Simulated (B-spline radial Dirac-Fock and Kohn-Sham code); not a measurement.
# Magnetic form factor of the 5f shell of Cf⁴⁺

System: Cf⁴⁺, 1s2 2s2 2p6 3s2 3p6 3d10 4s2 4p6 4d10 4f14 5s2 5p6 5d10 5f8 6s2 6p6, inside a Watson sphere of charge -4 and radius 1.8 Å (a model of the Madelung potential; inside it an electron's potential energy is raised by 32.0 eV).

The run's input, task.json:

```json
{"items": [{
  "Z": 98,
  "q": 4,
  "cfg": [[1, 0, 2], [2, 0, 2], [2, 1, 6], [3, 0, 2], [3, 1, 6], [3, 2, 10], [4, 0, 2], [4, 1, 6], [4, 2, 10], [4, 3, 14], [5, 0, 2], [5, 1, 6], [5, 2, 10], [5, 3, 8], [6, 0, 2], [6, 1, 6]],
  "A": 251,
  "rrms": 5.8435,
  "watson": [-4, 1.8],
  "do": ["scatter"],
  "s": [0.0, 0.04, 0.05, 0.06, 0.07, 0.09, 0.11, 0.13, 0.16, 0.19, 0.23, 0.28, 0.34, 0.42, 0.5, 0.61, 0.74, 0.9, 1.09, 1.32, 1.61, 1.95, 2.36],
  "pz": [0, 0.1, 0.14, 0.2, 0.29, 0.41, 0.58, 0.83, 1.2, 1.7, 2.4, 3.4, 4.8, 6.9, 9.8, 14.0, 20.0, 28.0, 40.0, 57.0, 82.0],
  "hv_scatter": [1000, 5000, 8047.8, 10000, 30000, 200000, 500000, 1000000]
}]}
```

Command: `python xray_run.py task.json out`

Level of theory: Dirac-Fock orbitals of the configuration average with a finite nucleus; a radial atomic solver. ⟨j_K⟩ is the integral of the 5f radial density with the spherical Bessel function j_K(4πsr), s = sin θ/λ.

Hund's rules give S = 3, L = 3, J = 6 for 5f8, so g = 1.500, and the dipole approximation is F = ⟨j0⟩ + C₂⟨j2⟩ with C₂ = (2 − g)/g = 0.333.

```tsv
s (Å⁻¹)	⟨j0⟩	⟨j2⟩	⟨j4⟩	⟨j6⟩	F (dipole)
0	1.0000	0.0000	0.0000	0.0000	1.0000
0.04	0.9841	0.0063	0.0000	0.0000	0.9862
0.05	0.9752	0.0098	0.0000	0.0000	0.9785
0.06	0.9646	0.0141	0.0001	0.0000	0.9692
0.07	0.9521	0.0189	0.0002	0.0000	0.9584
0.09	0.9222	0.0305	0.0004	0.0000	0.9324
0.11	0.8863	0.0442	0.0009	0.0000	0.9010
0.13	0.8451	0.0595	0.0018	0.0000	0.8650
0.16	0.7758	0.0844	0.0038	0.0001	0.8039
0.19	0.7000	0.1102	0.0069	0.0003	0.7368
0.23	0.5946	0.1432	0.0130	0.0009	0.6423
0.28	0.4645	0.1783	0.0236	0.0022	0.5240
0.34	0.3232	0.2069	0.0398	0.0054	0.3922
0.42	0.1738	0.2197	0.0638	0.0123	0.2471
0.5	0.0726	0.2081	0.0855	0.0221	0.1419
0.61	-0.0009	0.1681	0.1055	0.0376	0.0551
0.74	-0.0241	0.1101	0.1114	0.0544	0.0126
0.9	-0.0113	0.0506	0.0980	0.0670	0.0056
1.09	0.0130	0.0101	0.0686	0.0686	0.0164
1.32	0.0273	-0.0046	0.0344	0.0567	0.0258
```

Radial moments of the shell: ⟨r²⟩ = 1.363, ⟨r⁴⟩ = 3.451, ⟨r⁶⟩ = 15.38 in powers of bohr.

Values without a named source are computed, but for edge energies of neutral atoms, which are taken from tables.
